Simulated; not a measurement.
Spin states of BH2 (charge -1) ([BH2-]). Each multiplicity (1, 3) was relaxed separately, from its own PBE0/def2-TZVPD geometry; that of the singlet:

```xyz
3

B     -0.0129     0.4713     0.0018
H     -1.0035    -0.2633    -0.0022
H      1.0163    -0.2081     0.0004
```

Charge -1. Energies are electronic, without zero-point terms. Only these multiplicities were tried. The multiplicity alone is fixed; the spatial state is the one that the search reached.

Results with frozen-core CCSD(T)/def2-TZVPD (unrestricted):

| state | ΔE (kcal/mol) | <S²> of the reference | point group | bonding | Hessian |
|---|---|---|---|---|---|
| broken-symmetry M_S = 0 state | 0.0 | 0.68 | C2v | same bonds | minimum |
| triplet | 0.0 | 2.01 | C2v | same bonds | minimum |

- broken-symmetry M_S = 0 state: Bonds (Å): B1–H2 1.248, B1–H3 1.248; angles (°): H2–B1–H3 102.4.
- triplet: Bond lengths (Å): B1–H2 1.212, B1–H3 1.212; angles (°): H2–B1–H3 127.7.

broken-symmetry M_S = 0 state: With <S²> = 0.68 for the reference, this M_S = 0 solution mixes singlet and triplet and is not a pure singlet.
broken-symmetry M_S = 0 state: The T1 diagnostic is 0.098, a warning sign for a single-reference method.
